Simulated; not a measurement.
Input (PBE/6-311+G**): The .json file is the Basis Set Exchange's 6-311+G**.

Input:
```yaml
crystal:
  periodic: [false, false, false]
  atoms:
    - {symbol: C, position_ang: [-0.44991161, 1.39431448, -0.49332290]}
    - {symbol: C, position_ang: [-0.38828975, -0.12300563, -0.34327953]}
    - {symbol: C, position_ang: [-1.71428859, -0.69467731, 0.15517120]}
    - {symbol: C, position_ang: [0.80659337, -0.52212586, 0.55240168]}
    - {symbol: N, position_ang: [2.02396280, -0.08490740, -0.02513007]}
    - {symbol: H, position_ang: [0.56003119, 1.73831203, -0.72661989]}
    - {symbol: H, position_ang: [-0.75924994, 1.85712399, 0.45285797]}
    - {symbol: H, position_ang: [-1.15654925, 1.71191139, -1.27042991]}
    - {symbol: H, position_ang: [-0.16869345, -0.54935201, -1.33076166]}
    - {symbol: H, position_ang: [-1.65690951, -1.78341046, 0.25393514]}
    - {symbol: H, position_ang: [-2.54474858, -0.45703698, -0.52013322]}
    - {symbol: H, position_ang: [-1.96368111, -0.28621460, 1.14116079]}
    - {symbol: H, position_ang: [0.68190076, -1.64211643, 0.70608689]}
    - {symbol: H, position_ang: [0.55129070, -0.10864403, 1.57520187]}
    - {symbol: H, position_ang: [2.76424902, -0.21325514, 0.66878965]}
basis:
  gaussian:
    orbitals: 6-311+G__.json
hamiltonian:
  xc: {name: PBE}
total_charge: -1
output: {forces: true}
```

Output:

```
Functional definition: PBE
integrals: 0.10 GiB planned
1340 factors; their error is unknown
mean field: 0.67 GiB planned
mean field evaluation 1: about -5777.2628 eV, gradient 8.3e1 eV
mean field evaluation 2: about -5535.4334 eV, gradient 2.2e2 eV
mean field evaluation 4: about -5792.9037 eV, gradient 2.1e1 eV
mean field evaluation 8: about -5793.9207 eV, gradient 2.9e-1 eV
mean field evaluation 16: about -5793.8875 eV, gradient 9.1e-4 eV
mean field evaluation 32: about -5785.4921 eV, gradient 2.0e1 eV
mean field -5793.88745430 eV, -212.9214367076 hartree, gradient 4.7e-5 eV, S^2 0.000000; 3 other end points of the search recorded, 0 dependent functions left out
the calculation of the forces begins
reference -5793.88752471 eV, -212.9214392951 hartree; 21, 21 occupied and 149, 149 virtual orbitals, 1340 factors
Total energy: -5793.88752471 eV, -212.9214392951 hartree
Atom 0 at    -0.449912     1.394314    -0.493323 Å, force    -0.089059    -0.147070    -0.023176 eV/Å
Atom 1 at    -0.388290    -0.123006    -0.343280 Å, force    -0.116776     0.068967     0.181540 eV/Å
Atom 2 at    -1.714289    -0.694677     0.155171 Å, force     0.102708     0.060886    -0.098542 eV/Å
Atom 3 at     0.806593    -0.522126     0.552402 Å, force    -0.144418    -0.011063    -0.027598 eV/Å
Atom 4 at     2.023963    -0.084907    -0.025130 Å, force     0.161273     0.110089    -0.268913 eV/Å
Atom 5 at     0.560031     1.738312    -0.726620 Å, force     0.346681     0.116751    -0.074508 eV/Å
Atom 6 at    -0.759250     1.857124     0.452858 Å, force    -0.079107     0.137698     0.283033 eV/Å
Atom 7 at    -1.156549     1.711911    -1.270430 Å, force    -0.187974     0.094363    -0.219753 eV/Å
Atom 8 at    -0.168693    -0.549352    -1.330762 Å, force     0.088214    -0.130308    -0.300181 eV/Å
Atom 9 at    -1.656910    -1.783410     0.253935 Å, force     0.018927    -0.333371     0.043521 eV/Å
Atom 10 at    -2.544749    -0.457037    -0.520133 Å, force    -0.229613     0.064810    -0.183909 eV/Å
Atom 11 at    -1.963681    -0.286215     1.141161 Å, force    -0.077207     0.121148     0.300626 eV/Å
Atom 12 at     0.681901    -1.642116     0.706087 Å, force    -0.028988    -0.265387     0.003841 eV/Å
Atom 13 at     0.551291    -0.108644     1.575202 Å, force    -0.031377     0.112368     0.210477 eV/Å
Atom 14 at     2.764249    -0.213255     0.668790 Å, force     0.266716     0.000119     0.173541 eV/Å
Dipole moment:    -1.241688     0.058555     0.143031 e Å
```

The dipole moment of an ion depends on the origin.

The geometry given is a B3LYP-D3(BJ)/def2-TZVP minimum.
